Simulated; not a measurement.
Ru III, configuration [Ar] 3d10 4s1.5 4p6 4d6.5 (fractional occupations, a model configuration). Calculated with a radial shooting solver on a logarithmic mesh with Libxc functionals: scalar-relativistic Kohn-Sham, r2SCAN, spin-polarised, spherical densities, finite nucleus; open shells are filled with parallel spins first (spin-orbit coupling, left out, can overturn this in heavy ions); meta-GGA in the generalised Kohn-Sham scheme; Fermi nuclear charge, rms radius 4.4809 fm.

Local quantities along the radius. ELF = 1/(1 + alpha^2) is the electron localisation function; alpha = (tau - tau_W)/tau_unif compares the Pauli kinetic energy density with that of the uniform gas (summed over spins); s = |grad rho|/(2 (3 pi^2)^(1/3) rho^(4/3)) is the reduced gradient; r v_xc is r times the local exchange-correlation potential of spin up (hartree bohr, multiplicative part alone); -r V(r) is the screened charge that the Kohn-Sham potential of spin up presents (atomic units). tau is taken from the large components.

r (bohr)	ELF	alpha	s	r v_xc	-r V(r)
0.001502	1.000	0.02202	0.6174	-0.1100	43.74
0.001956	1.000	0.02242	0.5667	-0.1282	43.65
0.002567	0.999	0.02346	0.5298	-0.1527	43.52
0.003343	0.999	0.02528	0.5066	-0.1829	43.36
0.004387	0.999	0.02837	0.4940	-0.2215	43.15
0.005713	0.999	0.03317	0.4920	-0.2668	42.88
0.007499	0.998	0.04128	0.5007	-0.3221	42.51
0.009764	0.997	0.05471	0.5206	-0.3837	42.06
0.01282	0.994	0.08003	0.5549	-0.4540	41.47
0.01682	0.983	0.1310	0.6052	-0.5301	40.72
0.02191	0.946	0.2387	0.6681	-0.6093	39.82
0.02875	0.803	0.4951	0.7285	-0.6646	38.67
0.03744	0.500	0.9994	0.7158	-0.5739	37.16
0.04914	0.312	1.486	0.5321	-0.6394	35.48
0.06399	0.412	1.194	0.3213	-0.7399	33.56
0.08399	0.671	0.6994	0.3013	-0.9718	31.36
0.1094	0.767	0.5516	0.4165	-1.059	28.80
0.1436	0.603	0.8115	0.5513	-1.046	25.85
0.1884	0.304	1.512	0.4597	-0.9843	22.64
0.2454	0.434	1.142	0.2177	-1.171	19.55
0.3221	0.733	0.6030	0.2979	-1.438	16.40
0.4194	0.752	0.5745	0.5382	-1.404	13.41
0.5505	0.379	1.280	0.8014	-0.9610	10.46
0.7168	0.200	1.999	0.4352	-0.8305	8.156
0.9408	0.656	0.7241	0.2976	-1.390	6.628
1.225	0.738	0.5964	0.5403	-1.395	5.025
1.608	0.552	0.9014	0.8775	-1.262	3.893
2.111	0.252	1.724	1.394	-0.8353	3.021
2.748	0.070	3.656	2.376	-0.5494	2.590
3.607	0.010	10.11	4.969	-0.3539	2.359
4.697	0.001	41.92	12.90	-0.1700	2.170

On this mesh the ELF has minima near r = 0.049, 0.19, 0.63 bohr, which separate the shells, and maxima near 0.11 (0.77), 0.37 (0.78), 1.1 (0.74).

Timing: the calculation behind this took 0.22 s of wall time on one thread (processor not recorded).
